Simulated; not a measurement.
Values are calculated unless marked as measured or tabulated.
Kinetic energies: the exact non-interacting value of the Kohn-Sham orbitals and orbital-free approximations, as 100 (|E| - |E exact|)/|E exact|, negative where the magnitude is too small. Species: C2+ [He] 2s2; Cd2+ [Kr] 4d10; Re [Xe] 4f14 5d5 6s2; Lr3+ [Rn] 5f14. Code: a radial shooting solver on a logarithmic mesh with Libxc functionals. Model: non-relativistic Kohn-Sham, exchange-only LDA, spin-polarised, spherical densities, point nucleus. Every spin shell is full or empty, so the densities are truly spherical. Functionals are evaluated on that one density, not self-consistently.

| functional | C2+ | Cd2+ | Re | Lr3+ |
|---|---|---|---|---|
| exact (hartree) | 35.8556 | 5456.96 | 15772.7 | 33539.2 |
| Thomas-Fermi | -10.50 | -5.36 | -4.75 | -4.24 |
| von Weizsacker | -9.37 | -57.91 | -63.82 | -67.51 |
| TF + vW | +80.13 | +36.73 | +31.43 | +28.24 |
| TF + vW/9 | -0.43 | -0.68 | -0.73 | -0.63 |
| LC94 | -0.42 | +0.07 | -0.02 | +0.04 |
| APBEK | -0.39 | +0.12 | +0.01 | +0.05 |
| Pearson | -4.57 | -0.93 | -0.89 | -0.76 |
| LKT | +51.74 | +19.47 | +16.27 | +14.47 |
| PG1 | +44.45 | +15.31 | +12.68 | +11.25 |
| DePristo-Kress | -1.80 | -0.09 | -0.23 | -0.20 |
| Ernzerhof | +1.55 | -0.39 | -0.51 | -0.45 |

Time and hardware: 4 timed runs behind this took 0.06 to 0.31 s of wall time each, on one thread (processor not recorded).
